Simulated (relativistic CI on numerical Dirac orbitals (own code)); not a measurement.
Energy levels of Ac⁸⁵⁺

These numbers are calculated, not measured: Dirac-Coulomb-Breit CI, KLI orbitals optimised for each configuration, model QED (radiative potential, 1s self-energy scaled to tabulated hydrogen-like ionisation energies), unscaled Slater integrals (own radial code, finite nucleus).

Configurations in the expansion (outside the closed core 1s2): 2s2, 2s.2p, 2p2, 2p.3s, 2p.3p, 2s.3s, 2s.3p, 2s.3d, 2s.4s, 2s.4p, 2s.4d, 2s.4f, 2s.5s, 2s.5p, 3s2, 2s.5d, 2s.5f, 2s.5g, 3s.3p, 3p2. Levels of other configurations are missing.

| No. | Configuration | Term | J | E (10³ cm⁻¹) | % | Next component (%) | jj configuration (%) |
| --- | --- | --- | --- | --- | --- | --- | --- |
| 1 | 2s2 | 1S | 0 | 0 | 99 | 1 2p2 3P | closed (99) |
| 2 | 2s.2p | 3P° | 0 | 1984 | 100 |  | 2s 2p1/2 (100) |
| 3 | 2s.2p | 3P° | 1 | 2304 | 69 | 31 1P° | 2s 2p1/2 (100) |
| 4 | 2p2 | 3P | 0 | 5445 | 67 | 32 1S | 2p1/2^2 (99) |
| 5 | 2s.2p | 3P° | 2 | 30302 | 100 |  | 2s 2p3/2 (100) |
| 6 | 2s.2p | 1P° | 1 | 31245 | 69 | 31 3P° | 2s 2p3/2 (100) |
| 7 | 2p2 | 3P | 1 | 33293 | 100 |  | 2p1/2 2p3/2 (100) |
| 8 | 2p2 | 1D | 2 | 33430 | 66 | 34 3P | 2p1/2 2p3/2 (100) |
| 9 | 2p2 | 3P | 2 | 61770 | 66 | 34 1D | 2p3/2^2 (100) |
| 10 | 2p2 | 1S | 0 | 62480 | 67 | 32 3P | 2p3/2^2 (100) |
| 11 | 2s.3s | 3S | 1 | 137742 | 100 |  | 2s 3s (100) |
| 12 | 2s.3s | 1S | 0 | 138130 | 99 |  | 2s 3s (99) |
| 13 | 2s.3p | 3P° | 1 | 138624 | 66 | 33 1P° | 2s 3p1/2 (99) |
| 14 | 2s.3p | 3P° | 0 | 138640 | 100 |  | 2s 3p1/2 (100) |
| 15 | 2p.3s | 3P° | 0 | 140141 | 100 |  | 2p1/2 3s (100) |
| 16 | 2p.3s | 3P° | 1 | 140167 | 66 | 33 1P° | 2p1/2 3s (99) |
| 17 | 2p.3p | 3D | 1 | 140662 | 74 | 22 1P | 2p1/2 3p1/2 (100) |
| 18 | 2p.3p | 3P | 0 | 141284 | 67 | 32 1S | 2p1/2 3p1/2 (99) |
| 19 | 2s.3p | 3P° | 2 | 147032 | 100 |  | 2s 3p3/2 (100) |
| 20 | 2s.3p | 1P° | 1 | 147106 | 67 | 33 3P° | 2s 3p3/2 (100) |
| 21 | 2s.3d | 3D | 1 | 147355 | 100 |  | 2s 3d3/2 (100) |
| 22 | 2s.3d | 3D | 2 | 147398 | 65 | 35 1D | 2s 3d3/2 (100) |
| 23 | 2p.3p | 3D | 2 | 149280 | 46 | 29 1D | 2p1/2 3p3/2 (89) |
| 24 | 2p.3p | 3P | 1 | 149324 | 49 | 30 3S | 2p1/2 3p3/2 (100) |
| 25 | 2s.3d | 3D | 3 | 149467 | 100 |  | 2s 3d5/2 (100) |
| 26 | 2s.3d | 1D | 2 | 149678 | 57 | 32 3D | 2s 3d5/2 (89) |
| 27 | 2p.3s | 3P° | 2 | 168768 | 100 |  | 2p3/2 3s (100) |
| 28 | 2p.3s | 1P° | 1 | 168870 | 67 | 33 3P° | 2p3/2 3s (100) |
| 29 | 2p.3p | 3P | 1 | 169539 | 51 | 29 3S | 2p3/2 3p1/2 (100) |
| 30 | 2p.3p | 3D | 2 | 169542 | 49 | 33 1D | 2p3/2 3p1/2 (100) |
| 31 | 2p.3p | 3D | 3 | 177779 | 100 |  | 2p3/2 3p3/2 (100) |
| 32 | 2p.3p | 1P | 1 | 177791 | 55 | 38 3S | 2p3/2 3p3/2 (100) |
| 33 | 2p.3p | 3P | 2 | 178115 | 66 | 34 1D | 2p3/2 3p3/2 (100) |
| 34 | 2p.3p | 1S | 0 | 178412 | 67 | 33 3P | 2p3/2 3p3/2 (100) |
| 35 | 2s.4s | 3S | 1 | 184439 | 100 |  | 2s 4s (100) |
| 36 | 2s.4s | 1S | 0 | 184582 | 100 |  | 2s 4s (100) |
| 37 | 2s.4p | 3P° | 1 | 184783 | 67 | 33 1P° | 2s 4p1/2 (100) |
| 38 | 2s.4p | 3P° | 0 | 184786 | 100 |  | 2s 4p1/2 (100) |
| 39 | 2s.4p | 3P° | 2 | 188281 | 100 |  | 2s 4p3/2 (100) |
| 40 | 2s.4p | 1P° | 1 | 188305 | 67 | 33 3P° | 2s 4p3/2 (100) |
| 41 | 2s.4d | 3D | 1 | 188408 | 100 |  | 2s 4d3/2 (100) |
| 42 | 2s.4d | 3D | 2 | 188426 | 64 | 36 1D | 2s 4d3/2 (100) |
| 43 | 2s.4d | 3D | 3 | 189311 | 100 |  | 2s 4d5/2 (100) |
| 44 | 2s.4d | 1D | 2 | 189370 | 64 | 36 3D | 2s 4d5/2 (100) |
| 45 | 2s.4f | 3F° | 3 | 189390 | 58 | 42 1F° | 2s 4f5/2 (100) |
| 46 | 2s.4f | 3F° | 2 | 189396 | 100 |  | 2s 4f5/2 (100) |
| 47 | 2s.4f | 3F° | 4 | 189817 | 100 |  | 2s 4f7/2 (100) |
| 48 | 2s.4f | 1F° | 3 | 189833 | 58 | 42 3F° | 2s 4f7/2 (100) |
| 49 | 2s.5s | 3S | 1 | 205417 | 100 |  | 2s 5s (100) |
| 50 | 2s.5s | 1S | 0 | 205481 | 100 |  | 2s 5s (100) |
| 51 | 2s.5p | 3P° | 1 | 205586 | 67 | 33 1P° | 2s 5p1/2 (100) |
| 52 | 2s.5p | 3P° | 0 | 205587 | 100 |  | 2s 5p1/2 (100) |
| 53 | 2s.5p | 3P° | 2 | 207355 | 100 |  | 2s 5p3/2 (100) |
| 54 | 2s.5p | 1P° | 1 | 207366 | 67 | 33 3P° | 2s 5p3/2 (100) |
| 55 | 2s.5d | 3D | 1 | 207419 | 100 |  | 2s 5d3/2 (100) |
| 56 | 2s.5d | 3D | 2 | 207427 | 64 | 36 1D | 2s 5d3/2 (100) |
| 57 | 2s.5d | 3D | 3 | 207882 | 100 |  | 2s 5d5/2 (100) |
| 58 | 2s.5d | 1D | 2 | 207910 | 64 | 36 3D | 2s 5d5/2 (100) |
| 59 | 2s.5f | 3F° | 3 | 207921 | 59 | 41 1F° | 2s 5f5/2 (100) |
| 60 | 2s.5f | 3F° | 2 | 207923 | 100 |  | 2s 5f5/2 (100) |
| 61 | 2s.5f | 3F° | 4 | 208140 | 100 |  | 2s 5f7/2 (100) |
| 62 | 2s.5g | 3G | 4 | 208147 | 56 | 44 1G | 2s 5g7/2 (100) |
| 63 | 2s.5f | 1F° | 3 | 208149 | 59 | 41 3F° | 2s 5f7/2 (100) |
| 64 | 2s.5g | 3G | 3 | 208150 | 100 |  | 2s 5g7/2 (100) |
| 65 | 2s.5g | 3G | 5 | 208277 | 100 |  | 2s 5g9/2 (100) |
| 66 | 2s.5g | 1G | 4 | 208280 | 56 | 44 3G | 2s 5g9/2 (100) |

Energies count from the lowest computed level; ° marks odd parity. Filled j subshells are mostly left out of the jj labels.

The mean weight of the leading LS term, summed over parents, in these 66 levels is 80 %, and that of the leading jj configuration (from the same eigenvectors) 100 %, so jj coupling describes them better and the LS labels are nominal.

At this charge energies of transitions that change n are usually good to better than 1 %, and those within a shell (Δn = 0) to a few per cent.

LS names give the leading component of a level, which can be under half, so a name can repeat, a term be missing and a line seem to break the LS rules.

Cost: the run behind this took 2 s of wall time on one thread (processor not recorded).
